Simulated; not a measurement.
Og, 118 electrons, occupied as [Rn] 5f14 6d10 7s1 7p6 7d1 (a chosen configuration; the ground configuration is not known). Method: Dirac Kohn-Sham, BLYP, spin-unpolarised, spherical densities, point nucleus; open shells fill j = l - 1/2 first; computed with a radial shooting solver on a logarithmic mesh with Libxc functionals.

Unscreened Slater integrals over Kohn-Sham orbitals (cm^-1). Large and small components are both included. Empty in this configuration: 7d5/2.

\begin{tabular}{lr}
integral & value \\ \hline
F0(7d3/2,7d3/2) & 29629 \\
F2(7d3/2,7d3/2) & 14004 \\
F0(7d3/2,7p3/2) & 39328 \\
F2(7d3/2,7p3/2) & 13794 \\
G1(7d3/2,7p3/2) & 12699 \\
G3(7d3/2,7p3/2) & 7755.3 \\
F0(7d3/2,7p1/2) & 40510 \\
G1(7d3/2,7p1/2) & 4818.2 \\
F0(7d3/2,7s1/2) & 40818 \\
G2(7d3/2,7s1/2) & 2015.6 \\
F0(7d3/2,7d5/2) & 27297 \\
F2(7d3/2,7d5/2) & 12707 \\
G2(7d3/2,7d5/2) & 12622 \\
G4(7d3/2,7d5/2) & 7912.3 \\
F0(7p3/2,7p3/2) & 71599 \\
F2(7p3/2,7p3/2) & 39014 \\
F0(7p3/2,7p1/2) & 80953 \\
G2(7p3/2,7p1/2) & 33890 \\
F0(7p3/2,7s1/2) & 83880 \\
G1(7p3/2,7s1/2) & 32814 \\
F0(7p3/2,7d5/2) & 34460 \\
F2(7p3/2,7d5/2) & 10426 \\
G1(7p3/2,7d5/2) & 8320.1 \\
G3(7p3/2,7d5/2) & 5117.0 \\
F0(7p1/2,7p1/2) & 97818 \\
F0(7p1/2,7s1/2) & 104090 \\
G1(7p1/2,7s1/2) & 70625 \\
F0(7p1/2,7d5/2) & 35206 \\
G3(7p1/2,7d5/2) & 1834.2 \\
F0(7s1/2,7s1/2) & 112150 \\
F0(7s1/2,7d5/2) & 35404 \\
G2(7s1/2,7d5/2) & 1043.4 \\
F0(7d5/2,7d5/2) & 25414 \\
F2(7d5/2,7d5/2) & 11899 \\
F4(7d5/2,7d5/2) & 7442.6 \\
\end{tabular}

The run behind this took 0.24 s (wall time) on one thread (processor not recorded).
